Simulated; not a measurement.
One change: `FC[Se][SiH3]` becomes `C[Se][SiH3]`.

PBE0-D4/def2-TZVP geometries, multiplicity 1. Each molecule was computed in one conformer, which needn't be the lowest.

Scalar relativity is left out up to krypton.

```json
{"property": "HOMO–LUMO gap (PBE0/def2-TZVPP) / eV", "`FC[Se][SiH3]`": "6.79"}
{"property": "HOMO energy (PBE/def2-TZVPP) / eV", "`FC[Se][SiH3]`": "-5.95"}
{"property": "HOMO energy (B3LYP/def2-TZVPP) / eV", "`FC[Se][SiH3]`": "-6.86"}
{"property": "HOMO–LUMO gap (B3LYP/def2-TZVPP) / eV", "`FC[Se][SiH3]`": "6.33"}
{"property": "HOMO energy (ωB97M-V/def2-TZVPP) / eV", "`FC[Se][SiH3]`": "-9.25"}
{"property": "HOMO–LUMO gap (PBE/def2-TZVPP) / eV", "`FC[Se][SiH3]`": "4.79"}
```

Task: What does the change do to each property? (Best estimate.)

Result: The calculation gave: 
| property | `C[Se][SiH3]` | shift |
| --- | --- | --- |
| HOMO–LUMO gap (PBE0/def2-TZVPP) / eV | 6.48 | -0.31 |
| HOMO energy (PBE/def2-TZVPP) / eV | -5.49 | 0.46 |
| HOMO energy (B3LYP/def2-TZVPP) / eV | -6.38 | 0.48 |
| HOMO–LUMO gap (B3LYP/def2-TZVPP) / eV | 6.03 | -0.30 |
| HOMO energy (ωB97M-V/def2-TZVPP) / eV | -8.77 | 0.48 |
| HOMO–LUMO gap (PBE/def2-TZVPP) / eV | 4.51 | -0.28 |

With PBE0 the HOMO rises by 0.48 eV and the LUMO rises by 0.17 eV, so the gap narrows by about 0.31 eV. PBE moves the HOMO by 0.46 eV and ωB97M-V by 0.48 eV.

B3LYP here is the variant with VWN-RPA as its local correlation; programs differ in this.

Spin–orbit coupling is left out; it splits and shifts lone-pair levels of the heavy atoms by tenths of an eV.

Positive LUMOs are unbound, so they and the gaps depend on the basis.

Wall-clock times of runs on species here (9 atoms): PBE0-D4/def2-TZVPP single point (2 runs), 2.3 to 7 s each on 2 to 4 threads; wB97M-V/def2-TZVPP single point (2 runs), 7.5 to 26 s each on 2 to 4 threads; B97M-V/def2-TZVPP single point, 22 s on 2 threads; PBE0-D4/def2-TZVP relaxation (2 runs), 32 to 36 s each on 2 to 4 threads; PBE0-D4/def2-TZVP vibrational analysis, 4 min on 2 threads. The processor was AMD EPYC 7B13 (where recorded). Some hosts were shared with other jobs. The program was a development build.
